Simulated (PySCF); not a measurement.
An unknown is described by computed data only.

Formula: C10H13GaN2.

| Quantity | Value |
| --- | --- |
| 1H NMR | chemical shifts (computed TMS as zero) by class: 8.89 (4 H), 7.63 (2 H), 7.22 (4 H), 4.76 (3 H) ppm [GIAO B3LYP/pcSseg-1 (pcSseg-2 on Ga)] |
| UV, strongest line | among the 15 lowest singlet transitions: S13/S14 at 5.56 eV (223 nm, f = 0.077 summed over these states) [TDDFT B3LYP/def2-SVPD] |
| Polarisability | 168.0 au [B3LYP/def2-SVPD] |
| Rotational structure | rotational constants A, B, C: 2.868, 0.213, 0.206 GHz [PBE0-D3(BJ)/def2-SVP] |
| Dipole | 0.02 D [B3LYP/def2-SVPD] |
| Triplet | lowest triplet excitation (Tamm–Dancoff): 4.15 eV [TDA B3LYP/def2-SVPD] |
| NMR, other nuclei | isotropic shieldings of nuclei other than C and H, by class: -79 (2 N), 1558 (1 Ga) ppm [GIAO B3LYP/pcSseg-1 (pcSseg-2 on Ga)] |
| 13C NMR | chemical shifts (computed TMS as zero) by class: 154.4 (4 C), 142.7 (2 C), 129.2 (4 C) ppm [GIAO B3LYP/pcSseg-1 (pcSseg-2 on Ga)] |
| UV, first state | lowest singlet excitation: 4.39 eV (283 nm, f = 0.040) [TDDFT B3LYP/def2-SVPD] |

Electronic properties: PySCF, gas phase, density fitting. Levels stand in brackets. One conformer (not necessarily the lowest) at the PBE0-D3(BJ)/def2-SVP geometry, without solvent, vibrations or thermal averaging. The calculation is non-relativistic and has no spin–orbit coupling, an omission that weighs most on gallium. Each NMR value is the plain mean over a class of atoms that symmetry, rotation or inversion makes alike.

**Question.** What is the compound? Reason from the data.

**Answer.** 10 carbons fall into 3 classes; from least to most shielded: carbon bonded to C, N and H (154.4 ppm, 4 C), carbon bonded to 2 C and H (142.7 ppm, 2 C), carbon bonded to 2 C and H (129.2 ppm, 4 C). Hydrogen classes from least to most shielded: 4 H on 4 like atoms (carbon bonded to C, N and H) (8.89 ppm), 2 H on 2 like atoms (carbon bonded to 2 C and H) (7.63 ppm), 4 H on 4 like atoms (carbon bonded to 2 C and H) (7.22 ppm), 3 H on a gallium bonded to 2 N and 3 H (4.76 ppm). The other shieldings belong to: -79 ppm, nitrogen bonded to 2 C and Ga; 1558 ppm, gallium bonded to 2 N and 3 H. By its constants the optimised geometry is an asymmetric top. Structure: `[H][Ga]([H])([H])(<-[n]1ccccc1)<-[n]1ccccc1` (Ga(py)2H3). The assignments are read from this structure; whether some other isomer fits the data as well wasn't checked. NMR values of atoms bound to Ga lack the spin–orbit term that these neighbours bring.

Wall-clock times with 26 atoms in the input: B3LYP/pcSseg-1 Ga:pcSseg-2 NMR shielding, 76 s; TDDFT B3LYP/def2-SVPD, 2.5 min; PBE0-D3(BJ)/def2-SVP geometry optimisation, 5.8 min. They ran on 2 threads of Intel Xeon Platinum 8488C. The times give a sense of scale, and aren't a controlled comparison. The hosts were shared, so the times are rough.
